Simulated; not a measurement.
An input meant for AlCl2I (AlICl₂) (charge 0, triplet; atoms displaced at random, 0.15 Å in each coordinate).

```yaml
crystal:
  periodic: [false, false, false]
  atoms:
    - {symbol: Al, position_ang: [0.198203, -0.037773, 0.692339]}
    - {symbol: Cl, position_ang: [4.061457, 0.069920, -0.144333]}
    - {symbol: Cl, position_ang: [-1.829880, 3.510879, -0.231830]}
    - {symbol: I, position_ang: [-2.276487, -4.093616, -0.220066]}
basis:
  gaussian: {orbitals: def2-SVPD, final_grid: {core_spheres: 5, valence_spheres: 4, degree: 11}}
magnetization: {spin_polarized: true, initial_magnetization: 2}
hamiltonian: {xc: {name: PBE-QIDH}}
scf: {lower_state_search: light}
```

```sh
$ dft run in.yaml --threads 4 --pin off --events-out ev --progress --plain --max-ram 3916MiB
```

Shortened log:

```
Functional definition: PBE-QIDH
1144 factors; integrals over basis functions are off by at most 2.1e-4 eV
mean field evaluation 1: about -39689.3872 eV, gradient 2.3e1 eV
mean field evaluation 2: about -39689.3949 eV, gradient 2.3e1 eV
mean field evaluation 4: about -39679.8629 eV, gradient 3.6e1 eV
mean field evaluation 8: about -39698.1261 eV, gradient 2.1e0 eV
mean field evaluation 16: about -39698.3036 eV, gradient 5.8e-1 eV
mean field evaluation 32: about -39698.3158 eV, gradient 1.7e-4 eV
mean field evaluation 64: about -39698.3118 eV, gradient 4.4e-2 eV
mean field evaluation 96: about -39698.3112 eV, gradient 2.8e-1 eV
mean field evaluation 128: about -39665.4527 eV, gradient 3.1e1 eV
mean field evaluation 160: about -39697.7678 eV, gradient 1.5e0 eV
mean field -39698.31576855 eV, -1458.8861960094 hartree, gradient 9.7e-9 eV, S^2 2.009279; 8 other end points of the search recorded, 0 dependent functions left out
19 core orbitals not correlated: weight in the atoms' cores, before any rotation towards them, 1.000 or more for the frozen orbitals, at most 0.000 for the correlated occupied ones
reference -39698.31579437 eV, -1458.8861969582 hartree; 18, 16 occupied and 76, 78 virtual orbitals, 1144 factors
second order -12.79074871 eV of doubles, -0.00000000 eV of singles
Total energy: -39702.57937728 eV, -1459.0428807400 hartree
```

(1) What is wrong with this run?

Answers

(1) The coordinates are in bohr but typed as ångström. Self-consistency was reached. The result belongs to that input, not to the species as meant.

Run time: the run behind this (4 atoms in its input) took 30 s on 4 threads of Arm Neoverse V1. The host was shared, so the time is rough. The program was a development build.
